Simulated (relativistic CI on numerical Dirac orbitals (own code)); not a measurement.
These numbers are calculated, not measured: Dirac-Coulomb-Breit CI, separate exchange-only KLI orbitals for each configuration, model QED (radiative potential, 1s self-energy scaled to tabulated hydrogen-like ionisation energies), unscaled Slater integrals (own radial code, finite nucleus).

The strongest absorption lines from the ground level of an ion, among the configurations computed and to levels below about 4310 eV (vacuum wavelength in Å, gf): 8.2719 (0.0027), 8.3002 (0.0029), 11.609 (1.6), 11.810 (0.012), 11.853 (1.8), 12.178 (0.013), 12.486 (0.0021), 12.552 (0.43).

Problem. Which ion is it?
A. Mt LXXXVI
B. Mt LXXXVIII
C. Mt LXXXIV
D. No LXXIX

Solution. A. Mt LXXXVI has 24 electrons and the ground level 3s2.3p6.3d6 3F_4; the strongest line goes to 3s2.3p5.3d7 3F°_4. The pattern of lines fixes the number of electrons, and along that sequence the line energies rise steadily with the charge (about as its square where n changes within one kind of shell, about linearly where n is kept but much faster in heavy ions where fine structure, which grows about as Z⁴, sets the gap, and irregularly where shells cross), which fixes Z. Configurations outside the model, such as inner-shell arrays, can give stronger lines. At this charge energies of transitions that change n are usually good to better than 1 %, and those within a shell (Δn = 0) to a few per cent.

LS names give the leading component of a level, which can be under half, so a name can repeat, a term be missing and a line seem to break the LS rules.

Timing: the calculation behind this needed 1.3 s of wall time on one thread (processor not recorded).
